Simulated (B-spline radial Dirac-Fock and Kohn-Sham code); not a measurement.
Compton profile of Md³⁺

System: the Md³⁺ ion, configuration 1s2 2s2 2p6 3s2 3p6 3d10 4s2 4p6 4d10 4f14 5s2 5p6 5d10 5f11 6s2 6p6 7s1 (not the ground configuration).

Input file task.json (cfg lists n, l and occupation; rrms is the nuclear radius in fm):

```json
{"items": [{
  "Z": 101,
  "q": 3,
  "cfg": [[1, 0, 2], [2, 0, 2], [2, 1, 6], [3, 0, 2], [3, 1, 6], [3, 2, 10], [4, 0, 2], [4, 1, 6], [4, 2, 10], [4, 3, 14], [5, 0, 2], [5, 1, 6], [5, 2, 10], [5, 3, 11], [6, 0, 2], [6, 1, 6], [7, 0, 1]],
  "A": 258,
  "rrms": 5.8921,
  "do": ["scatter"],
  "s": [0.0, 0.1, 0.12, 0.15, 0.18, 0.22, 0.27, 0.32, 0.4, 0.48, 0.59, 0.72, 0.88, 1.08, 1.32, 1.62, 1.97, 2.41, 2.95, 3.6, 4.41, 5.38, 6.58],
  "pz": [0, 0.1, 0.2, 0.3, 0.4, 0.5, 0.6, 0.8, 1.0, 1.2, 1.4, 1.6, 1.8, 2.0, 2.5, 3.0, 4.0, 5.0, 7.0, 10.0, 15.0, 20.0, 30.0, 40.0, 60.0, 100.0],
  "hv_scatter": [1000, 2000, 5000, 8047.8, 10000, 50000, 100000, 500000]
}]}
```

Command: `python xray_run.py task.json out`

Calculated with a B-spline atomic structure program, using the impulse approximation on configuration-average Dirac-Fock orbitals. pz is in atomic units of momentum; subshell profiles are per electron, for a selection of subshells; open shells are spread over both j values by their weights.

```
 pz   J total   J 4s1/2   J 6p3/2   J 7s1/2
  0     10.27    0.0982     0.363      1.10
0.1     10.20    0.0982     0.363      1.04
0.2     10.00    0.0980     0.362     0.878
0.3     9.727    0.0978     0.361     0.663
0.4     9.427    0.0974     0.356     0.450
0.5     9.139    0.0969     0.348     0.281
0.6     8.876    0.0964     0.335     0.171
0.8     8.402    0.0949     0.294    0.0892
  1     7.923    0.0931     0.238    0.0836
1.2     7.424    0.0910     0.177    0.0756
1.4     6.944    0.0885     0.122    0.0553
1.6     6.523    0.0857    0.0798    0.0342
1.8     6.168    0.0827    0.0505    0.0192
  2     5.868    0.0795    0.0327    0.0111
2.5     5.232    0.0707    0.0186   0.00670
  3     4.614    0.0613    0.0180   0.00635
  4     3.440    0.0431    0.0117   0.00278
  5     2.623    0.0285   0.00450  0.000947
  7     1.854    0.0133   0.00188  0.000693
 10     1.226    0.0107  0.000931  0.000161
 15    0.6253   0.00592  0.000208  8.45e-05
 20    0.3615   0.00163  0.000147  2.44e-05
 30    0.1488  0.000999  1.89e-05  8.93e-06
 40   0.07310  0.000448  1.44e-05  4.42e-06
 60   0.02452  4.41e-05  6.30e-06    < 1e-6
100  0.006141  2.73e-05    < 1e-6    < 1e-6
```

J(0) = 10.27. The 6p3/2 subshell gives the largest part, 14 %.

Mean momentum ⟨p⟩ by subshell (a.u.): 1s1/2 135, 2s1/2 47.9, 2p1/2 61.5, 2p3/2 46.2, 3s1/2 23.2, 3p1/2 27.6, 3p3/2 23.0, 3d3/2 27.6, 3d5/2 26.4, 4s1/2 12.5, 4p1/2 14.1, 4p3/2 12.2, 4d3/2 13.8, 4d5/2 13.3, 4f5/2 14.8, 4f7/2 14.5, 5s1/2 6.49, 5p1/2 7.01, 5p3/2 6.11, 5d3/2 6.31, 5d5/2 6.05, 5f5/2 5.22, 5f7/2 5.08, 6s1/2 2.80, 6p1/2 2.88, 6p3/2 2.36, 7s1/2 1.04.
